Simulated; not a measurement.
Results of a calculation; reference values are marked as such.
All-electron atom: Po IV in [Xe] 4f14 5d10 6p3 (not the ground configuration).

Level of theory: scalar-relativistic Kohn-Sham, SCAN, spin-polarised, spherical densities, finite nucleus; open shells are filled with parallel spins first (spin-orbit coupling, left out, can overturn this in heavy ions); meta-GGA in the generalised Kohn-Sham scheme; Fermi nuclear charge, rms radius 5.5628 fm (a radial shooting solver on a logarithmic mesh with Libxc functionals).

Energy parts (eV):
total: -603711.79
kinetic: 686736.50
electron-nucleus: -1507821.60
Hartree: 228349.54
exchange-correlation: -10976.22

Orbitals (lengths in bohr, moments of r in powers of bohr; r(max) is where P^2 peaks):
\begin{tabular}{lrrrr}
orbital & occ. & eigenvalue (eV) & r(max) & <r^2> \\ \hline
1s up & 1 & -93352.22 & 0.009479 & 0.0003356 \\
1s down & 1 & -93352.15 & 0.009479 & 0.0003356 \\
2s up & 1 & -16907.07 & 0.05521 & 0.005071 \\
2s down & 1 & -16907.04 & 0.05521 & 0.005071 \\
2p up & 3 & -14426.80 & 0.04622 & 0.004358 \\
2p down & 3 & -14426.74 & 0.04622 & 0.004358 \\
3s up & 1 & -4142.168 & 0.1556 & 0.03253 \\
3s down & 1 & -4142.119 & 0.1556 & 0.03253 \\
3p up & 3 & -3432.373 & 0.1563 & 0.03393 \\
3p down & 3 & -3432.313 & 0.1563 & 0.03393 \\
3d up & 5 & -2727.814 & 0.1277 & 0.02818 \\
3d down & 5 & -2727.749 & 0.1277 & 0.02818 \\
4s up & 1 & -995.5430 & 0.3496 & 0.1543 \\
4s down & 1 & -995.4793 & 0.3496 & 0.1543 \\
4p up & 3 & -762.0030 & 0.3694 & 0.1771 \\
4p down & 3 & -761.9439 & 0.3694 & 0.1771 \\
4d up & 5 & -497.1351 & 0.3748 & 0.1978 \\
4d down & 5 & -497.0494 & 0.3748 & 0.1977 \\
4f up & 7 & -207.5495 & 0.3351 & 0.2191 \\
5s up & 1 & -207.4681 & 0.7535 & 0.7354 \\
4f down & 7 & -207.4178 & 0.3351 & 0.2190 \\
5s down & 1 & -207.4033 & 0.7535 & 0.7376 \\
5p down & 3 & -141.0900 & 0.8409 & 0.9497 \\
5p up & 3 & -141.0609 & 0.8397 & 0.9523 \\
5d up & 5 & -66.1253 & 0.9906 & 1.551 \\
5d down & 5 & -65.5554 & 0.9898 & 1.493 \\
6p up & 3 & -33.1564 & 2.106 & 5.918 \\
\end{tabular}

The highest occupied level is 6p up at -33.156 eV. The spin density at the nucleus is 15.73 e/bohr^3 (1s -0.79, 2s 0.42, 3s 2.04, 4s 2.94, 5s 11.13). The density falls to 0.001 e/bohr^3 at r = 3.89 bohr. Spin moment in Bohr magnetons: 3. Summed over all electrons, <r^2> = 47.16 bohr^2, which gives a Langevin (diamagnetic) susceptibility term of -37.3 x 10^-6 cm^3/mol. The electron density at the nucleus is 3.486e+06 e/bohr^3 (large components only).

Empty levels of this run are not shown, since the potential may be unsettled where no density lies.

Timing: the run behind this took 0.44 s on one thread (processor not recorded).
